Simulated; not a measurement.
Two structures of C₂H₆AlCl₂N, singlet, reached by relaxing down either side of one saddle point (PBE0-D4/def2-TZVP). Energies are electronic, without zero-point energy. Program: an electronic-structure code. Basis: def2-TZVPP and def2-QZVPP. Cores are frozen in the correlated methods. Extrapolation: Hartree–Fock as exp(−7.88 √X), correlation as X^−2.97. First:

```tsv
atom	x (Å)	y (Å)	z (Å)
Al1	-0.8807	-0.6118	-0.4415
C2	0.1625	-1.4635	0.9664
Cl3	-0.6762	-1.3651	-2.4274
Cl4	-2.8658	0.0146	0.0287
N5	-0.0536	1.1874	-0.7139
C6	0.9388	1.6758	-0.1046
H7	-0.2411	-2.4598	1.1707
H8	0.1253	-0.9132	1.9120
H9	1.2119	-1.6038	0.6882
H10	-0.4710	1.7877	-1.4216
H11	1.4268	1.0804	0.6632
H12	1.3231	2.6711	-0.3202
```

Second:

| atom | x (Å) | y (Å) | z (Å) |
| --- | --- | --- | --- |
| Al1 | -1.5875 | -0.1427 | -1.5220 |
| C2 | 1.0436 | -0.3468 | 1.3688 |
| Cl3 | -0.6664 | -1.3352 | -2.9617 |
| Cl4 | -3.6308 | 0.2457 | -1.6416 |
| N5 | -0.6448 | 0.5346 | -0.2143 |
| C6 | 0.7717 | 0.3737 | 0.0611 |
| H7 | 0.6078 | -1.3484 | 1.3566 |
| H8 | 0.6102 | 0.1980 | 2.2123 |
| H9 | 2.1180 | -0.4394 | 1.5476 |
| H10 | -1.1108 | 1.0933 | 0.4864 |
| H11 | 1.2206 | -0.1853 | -0.7650 |
| H12 | 1.2685 | 1.3523 | 0.0717 |

Which bonds change from the first to the second?

CH₃AlCl₂ ([CH3][Al]([Cl])[Cl]) + CH₃N ([CH2][NH]) → C₂H₆AlCl₂N ([CH3][CH2][NH][Al]([Cl])[Cl]); bonds formed: C2–C6; dative contacts that become bonds: Al1–N5; bonds broken: Al1–C2.

Give the saddle point's structure and its height above each. (To be estimated.)

By the calculation: 149.0 kJ/mol above the first and 182.4 kJ/mol above the second (CCSD(T) at an estimated basis limit (MP2 extrapolated from triple and quadruple zeta, plus CCSD(T) − MP2 in triple zeta)).
```
12
angstrom
Al -0.8443 -0.3706 -0.7641
C 0.3077 -0.8076 0.9342
Cl -0.2839 -1.6678 -2.3195
Cl -2.8305 -0.3267 -0.0709
N -0.2048 1.4015 -0.9311
C 0.8123 0.9741 -0.1672
H -0.1128 -1.8186 0.7772
H -0.1399 -0.4075 1.8431
H 1.3737 -0.9752 1.0710
H -0.7999 2.0625 -0.4419
H 1.6166 0.4526 -0.6796
H 1.1058 1.4831 0.7487
```

No T1 diagnostic of these runs exceeds 0.014.

Labels in which every atom is bracketed show which atoms are joined, not bond orders.

For scale, one of the runs: CCSD(T)/def2-TZVPP, 303 basis functions, launched by `dft run in.yaml --threads 8 --pin off --events-out ev --progress --plain --max-ram 19148MiB`. The run took 4.5 min on 8 CPU threads of an Intel Xeon (shared host), with 10 GiB of host memory at its peak.
